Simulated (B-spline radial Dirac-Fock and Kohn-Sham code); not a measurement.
Am⁵⁺: scattering cross sections and density moments

System: Am⁵⁺, [Rn] 5f4.

Calculated with a radial finite-basis atomic code, using Dirac-Fock orbitals of the configuration average with a finite nucleus.

* Sum of ⟨r⟩: 43.91 bohr
* Sum of ⟨r²⟩: 43.12 bohr²
* Sum of ⟨1/r⟩: 831.93 per bohr
* Langevin diamagnetic susceptibility: -34.1 × 10⁻⁶ cm³/mol
* Lamb shielding (α²/3)Σ⟨1/r⟩: 14770 ppm

Coherent scattering is the Thomson cross section weighted by f₀², without anomalous dispersion; incoherent scattering is Klein-Nishina weighted by S. The Lamb formula is the non-relativistic shielding expression. Electron correlation is left out.

| hν (keV) | coherent (b) | incoherent (b) | incoherent per electron (b) |
| --- | --- | --- | --- |
| 2 | 4951 | 2.242 | 0.0249 |
| 5 | 3686 | 7.742 | 0.0860 |
| 10 | 2311 | 14.85 | 0.165 |
| 17.4793 | 1338 | 22.10 | 0.246 |
| 30 | 676.7 | 28.78 | 0.320 |
| 100 | 108.3 | 36.24 | 0.403 |
| 500 | 6.097 | 25.21 | 0.280 |
| 1000 | 1.619 | 18.76 | 0.208 |

Incoherent scattering overtakes coherent scattering between 100 and 500 keV.
